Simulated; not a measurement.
Reactions of C3H5BF2, SMILES `C=CCB(F)F`.

Calculated with an electronic-structure code (gas phase, PBE0-D4/def2-TZVP geometries, no zero-point term in ΔE). CCSD(T)/CBS adds triple-zeta CCSD(T) − MP2 to the extrapolated MP2 energy (def2 sets, frozen cores). This one scheme is used for every species. Functionals use def2-TZVPP. Elements past krypton have def2 core potentials. For Te outer-core shells are correlated without core-valence functions, which leaves a few kJ/mol of doubt a bond. One conformer a species, not always the lowest.

```tsv
reaction	B2PLYP (eV)	PBE0-D4 (eV)	HF/CBS(def2) (eV)	CCSD(T)/CBS(def2) (eV)
`C=CCB(F)F` + `BN[SiH3]` → `BN([SiH3])C=C` + `CB(F)F`	0.04	-0.01	0.15	0.04
`C=CCB(F)F` + CH₄ → `C=CCB(C)F` + H–F	1.67	1.55	1.83	1.55
`C=CCB(F)F` + SiH₄ → `FB(F)C[SiH3]` + `C=C`	-0.42	-0.41	-0.40	-0.44
`C=CCB(F)F` + H₂ → `FBF` + `C=CC`	-0.23	-0.14	-0.38	-0.16
`C=CCB(F)F` + `C=CN[SiH3]` → `C=CCN([SiH3])C=C` + `FBF`	0.76	0.74	0.86	0.69
`C=CCB(F)F` + `C[SiH2]N` → `C=CN[SiH2]C` + `CB(F)F`	-0.09	-0.12	-0.04	-0.02
`C=CCB(F)F` + CH₃OH → `COB(F)F` + `C=CC`	-1.35	-1.27	-1.46	-1.29
`C=CCB(F)F` + HCl → `FB(F)Cl` + `C=CC`	-0.74	-0.71	-0.76	-0.68
`C=CCB(F)F` + H₂Te → `C=CC[TeH]` + `FBF`	0.39	0.45	0.50	0.35
`C=CCB(F)F` + `C=N` → `C=NB(F)F` + `C=CC`	-0.64	-0.62	-0.67	-0.56
```

Largest T1 diagnostic: 0.013, for `C=NB(F)F`.

Wall times of runs on species here: PBE0-D4/def2-TZVP vibrational analysis (22 runs), 0.15 s to 2.8 min each. They ran on 2 to 4 threads of various AMD EPYC, Arm Neoverse and Intel Xeon processors (where recorded), plus one NVIDIA H100 GPU for 2 of the runs. Some shared hosts and GPUs; development build.
